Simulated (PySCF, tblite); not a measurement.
Isomers of C3HF3N2S, one GFN2-xTB conformer each. Single-point energies are computed at PBE0/pcSseg-1 (PySCF, gas phase, no added dispersion term), electronic only.

```tsv
SMILES	GFN2-xTB relative energy (kJ/mol)
FC(F)(F)c1csnn1	0.0
FC(F)(F)c1cnns1	2.8
```

Q: What does PBE0/pcSseg-1 give for the same structures?

A: 
```csv
SMILES,PBE0/pcSseg-1 E (Eh),PBE0/pcSseg-1 (kJ/mol),GFN2-xTB (kJ/mol),point group
FC(F)(F)c1csnn1,-921.36783,0.0,0.0,Cs
FC(F)(F)c1cnns1,-921.36530,6.6,2.8,Cs
```

Both levels put the same isomer lowest. Neighbours about 10 kJ/mol apart or less (FC(F)(F)c1csnn1 and FC(F)(F)c1cnns1) can change places with a better method, another conformer or zero-point energy.

Q: Which frontier levels, dipoles and rotational constants go with these structures?

A: 
```
         SMILES  HOMO (eV, PBE0/pcSseg-1)  LUMO (eV)  dipole (D)       A, B, C (MHz)
FC(F)(F)c1csnn1                     -8.21      -2.24        3.87  3371, 912.6, 820.7
FC(F)(F)c1cnns1                     -8.16      -2.48        0.99   2903, 1067, 902.3
```

Q: What happens when harmonic zero-point energies from GFN2-xTB frequencies are added?

A: 
```tsv
SMILES	ZPE (kJ/mol)	electronic (kJ/mol)	with ZPE (kJ/mol)
FC(F)(F)c1csnn1	119.0	0.0	0.0
FC(F)(F)c1cnns1	119.3	6.6	6.9
```

The zero-point energies span 0.3 kJ/mol. The order is unchanged.

Time and hardware: of two of the runs behind this (PBE0/pcSseg-1 NMR shielding; inputs of 10 atoms), the shorter took 16 s of wall time and the longer 23 s, on one thread (processor not recorded).
